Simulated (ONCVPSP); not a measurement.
**LDA (Perdew-Wang 92) ONCV dataset for Sb (Z = 51), scalar-relativistic all-electron reference.**

Input for ONCVPSP 4.0.1:

```
# ATOM AND REFERENCE CONFIGURATION
# atsym  z   nc   nv     iexc    psfile
  Sb 51.00    9    2  -001012      upf
#
#   n    l    f
    1    0    2.00
    2    0    2.00
    2    1    6.00
    3    0    2.00
    3    1    6.00
    3    2   10.00
    4    0    2.00
    4    1    6.00
    4    2   10.00
    5    0    1.00
    5    1    4.00
#
# PSEUDOPOTENTIAL AND OPTIMIZATION
# lmax
    1
#
#   l,   rc,      ep,       ncon, nbas, qcut
    0    1.70    0.00    4    8    3.10
    1    1.80    0.00    3    6    5.00
#
# LOCAL POTENTIAL
# lloc, lpopt,  rc(5),   dvloc0
    4    5    1.10    0.00
#
# VANDERBILT-KLEINMAN-BYLANDER PROJECTORs
# l, nproj, debl
    0    3    4.00
    1    2    0.90
#
# MODEL CORE CHARGE
# icmod, fcfact, rcfact
    3    2.25    1.40
#
# LOG DERIVATIVE ANALYSIS
# epsh1, epsh2, depsh
   -2.00    5.00    0.02
#
# OUTPUT GRID
# rlmax, drl
    6.00    0.01
#
# TEST CONFIGURATIONS
# ncnf
    4
# nvcnf
#   n    l    f
    2
    5    0    2.00
    5    1    3.00
#
    2
    5    0    2.00
    5    1    2.00
#
    2
    5    0    2.00
    5    1    1.00
#
    2
    5    0    2.00
    5    1    2.50
#
```

Command:

```bash
oncvpsp.x < Sb.dat > Sb.out
```

Resulting log (shortened: citation, most of the input echo, consistency checks and plot data are left out):

```
ONCVPSP  (Optimized Norm-Conservinng Vanderbilt PSeudopotential)
scalar-relativistic version 4.0.1

#   n    l    f        energy (Ha)
    1    0    2.00    -1.1124857E+03
    2    0    2.00    -1.6936679E+02
    2    1    6.00    -1.5214391E+02
    3    0    2.00    -3.3228753E+01
    3    1    6.00    -2.7614084E+01
    3    2   10.00    -1.9020669E+01
    4    0    2.00    -5.5103826E+00
    4    1    6.00    -3.7868919E+00
    4    2   10.00    -1.2841209E+00
    5    0    1.00    -5.1042217E-01
    5    1    4.00    -2.0433649E-01

Reference configufation results
  iterations    24
  all-electron total energy (Ha)   -6.47566583D+03

Begin loop to  construct optimized pseudo wave functions
and semi-local pseudopoentials for all angular momenta

   Wellstate for l =  0  n =  7
     eigenvalue =   3.4896
     asymptotic potential =   3.9896
     half-point radius =  3.0836

   Wellstate for l =  0  n =  8
     eigenvalue =   7.4896
     asymptotic potential =   7.9896
     half-point radius =  2.9044

Calculating optimized projector #   1

 for l=   0

    Fraction of norm inside rc  0.267844
    Optimizing pswf for qcut=   3.10 a_B^-1,  ecut=   4.80 Ha
    Residual kinetic energy error=  9.11D-03 Ha

    Energy error per electron        Cutoff
         Ha          eV             Ha
         0.01000     0.27211        4.71
         0.00100     0.02721       12.70
         0.00010     0.00272       37.29
         0.00001     0.00027       47.49

Calculating optimized projector #   2

 for l=   0

    Fraction of norm inside rc  0.100612
    Optimizing pswf for qcut=   3.10 a_B^-1,  ecut=   4.80 Ha
    Residual kinetic energy error=  2.77D-01 Ha

    Energy error per electron        Cutoff
         Ha          eV             Ha
         0.01000     0.27211       17.08
         0.00100     0.02721       72.49
         0.00010     0.00272       85.65
         0.00001     0.00027      116.12

Calculating optimized projector #   3

 for l=   0

    Fraction of norm inside rc  0.080719
    Optimizing pswf for qcut=   3.10 a_B^-1,  ecut=   4.80 Ha
    Residual kinetic energy error=  6.77D-01 Ha

    Energy error per electron        Cutoff
         Ha          eV             Ha
         0.01000     0.27211       53.60
         0.00100     0.02721       99.31
         0.00010     0.00272      111.59
         0.00001     0.00027      141.28

   Wellstate for l =  1  n =  6
     eigenvalue =   0.6957
     asymptotic potential =   1.1957
     half-point radius =  4.4450

Calculating optimized projector #   1

 for l=   1

    Fraction of norm inside rc  0.150961
    Optimizing pswf for qcut=   5.00 a_B^-1,  ecut=  12.50 Ha
    Residual kinetic energy error=  1.22D-04 Ha

    Energy error per electron        Cutoff
         Ha          eV             Ha
         0.01000     0.27211        1.93
         0.00100     0.02721        6.33
         0.00010     0.00272       17.41
         0.00001     0.00027       53.24

Calculating optimized projector #   2

 for l=   1

    Fraction of norm inside rc  0.136658
    Optimizing pswf for qcut=   5.00 a_B^-1,  ecut=  12.50 Ha
    Residual kinetic energy error=  1.54D-03 Ha

    Energy error per electron        Cutoff
         Ha          eV             Ha
         0.01000     0.27211        8.19
         0.00100     0.02721       13.76
         0.00010     0.00272       46.89
         0.00001     0.00027       88.18

Construct Vanderbilt / Kleinmman-Bylander projectors

B matrix Hermiticity error, ll=   0
   1   2   -3.4235E-04
   1   3    5.5851E-04
   2   3    3.0568E-04

  Orthonormal projector coefficients  1.8554E+02  1.3994E+01  2.1089E+00

B matrix Hermiticity error, ll=   1
   1   2    4.6438E-05

  Orthonormal projector coefficients -3.6369E+01  4.0313E+00

Model core correction analysis
  based on d2Exc/dn_idn_j

d2excae - all-electron derivatives

   -2.287075D-02   -1.876960D-02
   -1.876956D-02   -1.986834D-02

d2excps - pseudofunction derivatives with no core correction

   -3.818664D-02   -2.649666D-02
   -2.650092D-02   -2.402264D-02

rms 2nd derivative error    9.634785E-03

rmatch, rhocmatch    1.7771    0.6322

Teter function model core charge with specified parameters

d2excps - pseudofunction derivatives with core correction

   -2.935742D-02   -2.192818D-02
   -2.192893D-02   -2.140774D-02

rms 2nd derivative error    4.012635E-03

Pseudoatom total energy   -5.227959

Diagnostic tests using Vanderbilt-Kleinman-Bylander pseudopotentials
  1 or more projectors used as specified by nproj input data

   l    rcore       rmatch      e in        delta e   norm test  slope test

   0   1.7042250   1.7559690  -0.5104222  -0.0000012   1.0000471   1.0000213
   0   1.7042250   1.7559690   3.4895778   0.0000021   1.0003344   1.0003344
   0   1.7042250   1.7559690   7.4895778   0.0003185   1.0003453   1.0003453

   1   1.8092840   1.8642178  -0.2043365  -0.0000306   0.9999605   1.0002748
run_diag: lschvkbbe ERROR   2   2   1  60  6.95663515E-01  5.76097164E-01
   1   1.8092840   1.8642178   0.6956635  -0.1195664   0.0376915   0.0533600

 Testing for bound ghosts
   n   l    E NL Schr. Eq   E Basis Diag.   E Cutoff

   1   0       -0.510423       -0.504144    119.25

       1                      -22.678418     46.33  WARNING - GHOST(-)
       1                       -2.425227     46.33  WARNING - GHOST(-)
   2   1       -0.204367       -0.182995     46.33

 Testing for highly-localized positive-energy ghosts
       l    <radius>/rc     E Basis Diag.   E Cutoff

       0        0.324579        4.031391    119.25  WARNING - GHOST(+)

       0        0.694782       38.759987    119.25  WARNING - GHOST(+)

       0        0.945698       72.152566    119.25  WARNING - GHOST(+)

       0        0.631645      222.218833    119.25  WARNING - GHOST(+)

Test configuration 0

   n   l     f        eae           eps        diff
   1   0  2.0000-1112.48569889
   2   0  2.0000 -169.36679384
   2   1  6.0000 -152.14391454
   3   0  2.0000  -33.22875271
   3   1  6.0000  -27.61408434
   3   2 10.0000  -19.02066926
   4   0  2.0000   -5.51038265
   4   1  6.0000   -3.78689193
   4   2 10.0000   -1.28412086
   5   0  1.0000   -0.51042217   -0.51042335   -1.18D-06
   5   1  4.0000   -0.20433649   -0.20436706   -3.06D-05

    Total energies and differences
      AE_ref= -6.47566583D+03  AE_tst= -6.47566583D+03  dif=  0.00D+00
      PS_ref= -5.22795891D+00  PS_tst= -5.22795891D+00  dif=  0.00D+00
      PSP excitation error=  0.00D+00

Test configuration 1

   n   l     f        eae           eps        diff
   1   0  2.0000-1112.43179890
   2   0  2.0000 -169.31370645
   2   1  6.0000 -152.09100137
   3   0  2.0000  -33.17495119
   3   1  6.0000  -27.56032824
   3   2 10.0000  -18.96699558
   4   0  2.0000   -5.45710855
   4   1  6.0000   -3.73395521
   4   2 10.0000   -1.23324501
   5   0  2.0000   -0.48087633   -0.48052669    3.50D-04
   5   1  3.0000   -0.18347678   -0.18334125    1.36D-04

    Total energies and differences
      AE_ref= -6.47566583D+03  AE_tst= -6.47596762D+03  dif= -3.02D-01
      PS_ref= -5.22795891D+00  PS_tst= -5.52964116D+00  dif= -3.02D-01
      PSP excitation error= -1.02D-04

Test configuration 2

   n   l     f        eae           eps        diff
   1   0  2.0000-1112.75006273
   2   0  2.0000 -169.63032080
   2   1  6.0000 -152.40782430
   3   0  2.0000  -33.49107199
   3   1  6.0000  -27.87646736
   3   2 10.0000  -19.28309471
   4   0  2.0000   -5.77227502
   4   1  6.0000   -4.04897430
   4   2 10.0000   -1.54711822
   5   0  2.0000   -0.77002184   -0.77014913   -1.27D-04
   5   1  2.0000   -0.44936726   -0.44948189   -1.15D-04

    Total energies and differences
      AE_ref= -6.47566583D+03  AE_tst= -6.47565470D+03  dif=  1.11D-02
      PS_ref= -5.22795891D+00  PS_tst= -5.21670402D+00  dif=  1.13D-02
      PSP excitation error= -1.28D-04

Test configuration 3

   n   l     f        eae           eps        diff
   1   0  2.0000-1113.12290491
   2   0  2.0000 -169.99993192
   2   1  6.0000 -152.77782664
   3   0  2.0000  -33.85961263
   3   1  6.0000  -28.24504062
   3   2 10.0000  -19.65160944
   4   0  2.0000   -6.13853190
   4   1  6.0000   -4.41485119
   4   2 10.0000   -1.91065275
   5   0  2.0000   -1.09574510   -1.09694854   -1.20D-03
   5   1  1.0000   -0.74994719   -0.75086028   -9.13D-04

    Total energies and differences
      AE_ref= -6.47566583D+03  AE_tst= -6.47505763D+03  dif=  6.08D-01
      PS_ref= -5.22795891D+00  PS_tst= -4.61900755D+00  dif=  6.09D-01
      PSP excitation error= -7.46D-04

Test configuration 4

   n   l     f        eae           eps        diff
   1   0  2.0000-1112.58321303
   2   0  2.0000 -169.46447913
   2   1  6.0000 -152.24185699
   3   0  2.0000  -33.32554076
   3   1  6.0000  -27.71092528
   3   2 10.0000  -19.11757529
   4   0  2.0000   -5.60736562
   4   1  6.0000   -3.88416337
   4   2 10.0000   -1.38301718
   5   0  2.0000   -0.61998893   -0.61980230    1.87D-04
   5   1  2.5000   -0.31127996   -0.31120732    7.26D-05

    Total energies and differences
      AE_ref= -6.47566583D+03  AE_tst= -6.47584443D+03  dif= -1.79D-01
      PS_ref= -5.22795891D+00  PS_tst= -5.40648275D+00  dif= -1.79D-01
      PSP excitation error= -7.56D-05
```

Note: ghosts flagged at negative energy: p at -617.1 eV, p at -66.0 eV; GHOST(+) flagged for s at 109.7 eV. A true bound ghost makes a file unfit for plane-wave use.

The run took about 4.1 s on one core of a shared server CPU.
